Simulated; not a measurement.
Species: Bi3+. Configuration: [Xe] 4f14 5d9 6s2 6p1 (not the ground configuration).

Calculated with a radial shooting solver on a logarithmic mesh with Libxc functionals: scalar-relativistic Kohn-Sham, PBE, spin-unpolarised, spherical densities, finite nucleus; Fermi nuclear charge, rms radius 5.5211 fm.

Energy parts (eV):
total: -585629.94
kinetic: 663757.00
electron-nucleus: -1460701.52
Hartree: 222016.28
exchange-correlation: -10701.69

Orbitals (lengths in bohr, moments of r in powers of bohr; <r^-3> diverges for s and p1/2; r(90%) holds 90 % of the orbital's charge):
orbital	occ.	eigenvalue (eV)	<r^2>	r(90%)	<1/r>	<r^-3>
1s	2	-90652.51	0.0003464	0.0290	103.2	-
2s	2	-16318.33	0.005245	0.103	24.25	-
2p	6	-13970.20	0.004486	0.0988	21.22	31030
3s	2	-3965.831	0.03370	0.252	8.988	-
3p	6	-3294.562	0.03501	0.260	8.110	7232
3d	10	-2618.799	0.02901	0.244	7.603	871.4
4s	2	-937.1732	0.1604	0.540	3.877	-
4p	6	-717.1021	0.1840	0.583	3.480	1791
4d	10	-465.0801	0.2058	0.628	3.131	191.5
4f	14	-187.5695	0.2317	0.697	2.746	39.39
5s	2	-192.0151	0.7688	1.18	1.649	-
5p	6	-129.8437	0.9991	1.35	1.418	347.3
5d	9	-59.8922	1.638	1.78	1.094	25.75
5f	0	-12.1668	12.11	5.04	0.3967	0.5320
6s	2	-42.6664	4.315	2.80	0.6547	-
6p	1	-29.5540	6.458	3.45	0.5277	47.83
6d	0	-16.3085	13.40	4.98	0.3635	2.802
7s	0	-16.5240	18.99	5.78	0.3101	-

The highest occupied level is 6p at -29.554 eV. The electron density at the nucleus is 3.213e+06 e/bohr^3 (large components only). Summed over all electrons, <r^2> = 44.69 bohr^2, which gives a Langevin (diamagnetic) susceptibility term of -35.4 x 10^-6 cm^3/mol.

The run behind this took 0.17 s on one thread (processor not recorded).
